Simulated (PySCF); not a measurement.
## PySCF run on Ra

The script input.py:

```python
from pyscf import gto, scf, mp

mol = gto.M(
    atom='Ra 0 0 0',
    basis='cc-pvdz-dk',
    charge=0,
    spin=0,
    verbose=4,
)
mf = scf.UHF(mol)
mf = mf.sfx2c1e()
mf.kernel()
mp.MP2(mf, frozen=34).kernel()
mf.dip_moment()
print('orbital energies (hartree):', [e[max(0, n-3):n+3].round(4) for e, n in zip(mf.mo_energy, mol.nelec)])
```

```bash
$ python input.py
```

The log (some set-up lines and the per-cycle HOMO/LUMO lines with their warnings removed):

```
PySCF version 2.14.0

[INPUT] Symbol           X                Y                Z      unit          X                Y                Z       unit  Magmom
[INPUT]  1 Ra     0.000000000000   0.000000000000   0.000000000000 AA    0.000000000000   0.000000000000   0.000000000000 Bohr   0.0

nuclear repulsion = 0
number of shells = 8
number of NR pGTOs = 311
number of NR cGTOs = 61
basis = cc-pvdz-dk
ecp = {}

******** <class 'pyscf.x2c.sfx2c1e.sfX2C1eUHF'> ********
method = sfX2C1eUHF
initial guess = minao
damping factor = 0
level_shift factor = 0
DIIS = <class 'pyscf.scf.diis.CDIIS'>
SCF conv_tol = 1e-09
SCF max_cycles = 50
number electrons alpha = 44  beta = 44

******** <class 'pyscf.x2c.sfx2c1e.SpinFreeX2CHelper'> ********
approx = 1e
xuncontract = 1
init E= -24982.039746257
cycle= 1 E= -24982.1395019521  delta_E= -0.0998  |g|= 0.00284  |ddm|= 0.386
cycle= 2 E= -24982.139531905  delta_E= -3e-05  |g|= 0.000979  |ddm|= 0.0949
cycle= 3 E= -24982.1395365261  delta_E= -4.62e-06  |g|= 0.000244  |ddm|= 0.0429
cycle= 4 E= -24982.139536763  delta_E= -2.37e-07  |g|= 5.79e-06  |ddm|= 0.011
cycle= 5 E= -24982.1395367631  delta_E= -1.09e-10  |g|= 2.64e-07  |ddm|= 0.000254
Extra cycle  E= -24982.1395367631  delta_E= -1.46e-11  |g|= 4.59e-08  |ddm|= 3.38e-06
converged SCF energy = -24982.1395367631  <S^2> = -1.4210855e-14  2S+1 = 1

******** <class 'pyscf.mp.ump2.UMP2'> ********
nocc = (np.int64(10), np.int64(10)), nmo = (27, 27)
frozen orbitals 34
E(UMP2) = -24982.1927826176  E_corr = -0.0532458544905914
E(SCS-UMP2) = -24982.1906572708  E_corr = -0.0511205077645962
E_corr(same-spin) = -0.0147398280278232
E_corr(oppo-spin) = -0.0385060264627682
Dipole moment(X, Y, Z, Debye): -0.00000,  0.00000,  0.00000
orbital energies (hartree): [array([-0.8076, -0.8076, -0.1655,  0.0227,  0.0227,  0.0227]), array([-0.8076, -0.8076, -0.1655,  0.0227,  0.0227,  0.0227])]
```

In short: E(SCF) = -24982.139537 Eh, 5 cycles, E(MP2) − E(SCF) = -0.05325 Eh.

Wall time 17 s on one thread of a shared host.

No search for the lowest solution was made.
